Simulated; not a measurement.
Results of a calculation; reference values are marked as such.
Excited configurations of Es IV: one electron is placed in a higher orbital outside [Rn] 5f9. The ground configuration is [Rn] 5f10. Level of theory: scalar-relativistic Kohn-Sham, PBE, spin-polarised, spherical densities, finite nucleus; open shells are filled with parallel spins first (spin-orbit coupling, left out, can overturn this in heavy ions); Fermi nuclear charge, rms radius 5.85 fm (estimated from 0.836 A^(1/3) + 0.57 fm) (a radial shooting solver on a logarithmic mesh with Libxc functionals). Excitation = E - E(ground); binding = E(ion) - E, where the ion is the core of charge +4; n* = 4/sqrt(2 binding) in atomic units, and the quantum defect is n - n*.

outer orbital  excitation (eV)  binding (eV)  quantum defect  <r> (bohr)
6d                       9.865        30.570           3.331       2.229
6f                      26.336        14.099           2.071       4.372
7s                      10.016        30.418           4.325       2.862
7p                      17.739        22.696           3.903       3.571
7d                      25.083        15.351           3.234       4.866
7f                      31.110         9.325           2.168       7.556

The Delta-SCF ionisation energy is 40.435 eV (NIST Atomic Spectra Database: 38.8 eV, semi-empirical). Self-interaction in the functional shifts the binding energies and quantum defects, so they are the method's values and not measured ones. Open shells are spherical and high-spin; term and fine-structure splittings are not resolved. Spin-orbit splitting is averaged out at the scalar-relativistic level.

Cost: 8 timed runs behind this took 0.26 to 0.31 s of wall time each (median 0.28 s), on one thread (processor not recorded).
